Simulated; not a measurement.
Neutral radium, 88 electrons, occupied as [Rn] 7s2. All-electron calculation, Dirac Kohn-Sham, PBEsol, spin-unpolarised, spherical densities, point nucleus. Program: a radial shooting solver on a logarithmic mesh with Libxc functionals.

Spin-orbit splittings of the eigenvalues, e(l+1/2) - e(l-1/2), with zeta = 2 splitting/(2l+1) and mean radii in bohr:

shell  occ.  splitting (eV)  zeta (eV)  <r> j=l-1/2  <r> j=l+1/2
2p        6            3075       2050      0.04921      0.05891
3p        6           700.0      466.6       0.1480       0.1656
3d       10           145.1      58.05       0.1432       0.1484
4p        6           178.3      118.9       0.3430       0.3787
4d       10           33.10      13.24       0.3780       0.3890
4f       14           8.230      2.352       0.3851       0.3907
5p        6           39.20      26.13       0.7680       0.8496
5d       10           5.557      2.223       0.9795        1.011
6p        6           5.654      3.769        1.915        2.177

The run behind this took 0.21 s (wall time) on one thread (processor not recorded).
